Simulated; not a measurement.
Reaction (isomerisation): `[NH2][Al]1[CH2][O]1` → `C1[NH][AlH][O]1`

Calculated with an electronic-structure code (gas phase, PBE0-D4/def2-TZVP geometries, no zero-point term in ΔE). CCSD(T)/CBS is the MP2 limit (def2-TZVPP, def2-QZVPP) plus CCSD(T) − MP2 in def2-TZVPP, frozen cores. Functionals use def2-TZVPP. Each species was taken in one conformer, which may not be the lowest.

**Question.** Is it downhill or uphill in electronic energy at CCSD(T)/CBS, and by how much? (An estimate is asked.)

**Answer.** The program gave: Downhill: ΔE = -61.1 kJ/mol.

**Question.** What do these levels give: r2SCAN0-D4, B2PLYP, PBE-QIDH, BLYP, CCSD/def2-SVP, CCSD(T)/def2-SVP? (Estimate.)

**Answer.** The program gave: r2SCAN0-D4 -66.4, B2PLYP -59.0, PBE-QIDH -69.5, BLYP -48.0, CCSD/def2-SVP -79.5, CCSD(T)/def2-SVP -77.9 kJ/mol.

Largest T1 diagnostic among the species: 0.014.

From BLYP to BHLYP (50 % exact exchange), in def2-TZVPP and without D4, ΔE moves by −20.9 kJ/mol. At CCSD(T), def2-SVP lies −16.8 kJ/mol from the extrapolated value and def2-TZVPP −2.2 kJ/mol.

Wall times of runs on species here (8 atoms): CCSD(T)/def2-SVP single point (2 runs), 1.7 to 2.2 s each; PBE0-D4/def2-TZVP vibrational analysis (2 runs), 54 to 96 s each. They ran on 2 to 4 threads of Arm Neoverse V1 (where recorded). Some hosts were shared, so the times are rough. The program was a development build.
